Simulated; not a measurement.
Family: H-ended C [110] rods of face-fused adamantane cages. All species are isolated molecules in the gas phase. Each species was relaxed from one start; no search for lower structures was made at this level. Strings in code marks are SMILES. All members: neutral, multiplicity 1. Level: PBE0-D3(BJ)/def2-SVP // PBE-D3(BJ)/def2-SVP, beside PBE-D3(BJ)/def2-SVP at the same geometries.  The removal energy is E(N − 1 electrons) − E(N electrons) at the parent's geometry.

```tsv
species	vertical ionisation energy (Delta-SCF), PBE (eV)	vertical ionisation energy (Delta-SCF), PBE0-D3(BJ) (eV)
C38H44 rod of 8 cages	7.06	7.72
C30H36 rod of 6 cages `C1C2CC3C4CC56CC78CC9CC%10C%11CC%12%13CC(C2)(C(C14)C5C%12C%107)C3C6C%13C8C%11C9`	7.34	7.97
C22H28 rod of 4 cages `C1C2CC3C4CC56CC7CC8C9CC(C2)(C(C14)C85)C3C6C9C7`	7.76	8.35
C18H24 rod of 3 cages `C1C2C3CC4CC2C2C5CC6CC(C15)C3C2(C4)C6`	8.05	8.62
C14H20 rod of 2 cages `C1C2CC3C4CC5CC(C14)C(C2)C3C5`	8.44	8.99
C10H16 rod of 1 cage `C1C2CC3CC1CC(C2)C3`	8.95	withheld
```

**Question.** Fit y = a + b·x, y being the vertical ionisation energy (Delta-SCF) at the first level, to the 5 complete rows by least squares, with x = the PBE value in eV. Give a, b and the rms residual, and predict the withheld value.

**Answer.** Means of the 5 rows: x̄ = 7.73, ȳ = 8.33 eV. Σ(x − x̄)² = 1.2084 and Σ(x − x̄)(y − ȳ) = 1.1111, so b = 0.919 and a = ȳ − b·x̄ = 1.226 eV. The rms residual is 0.006 eV. At x = 8.95 the line gives 9.45 eV, outside the range of the fitted rows. The run for C10H16 rod of 1 cage `C1C2CC3CC1CC(C2)C3` gave 9.49 eV, so the line is off by 0.04 eV, more than twice the rms residual.

Codes: unnamed code.
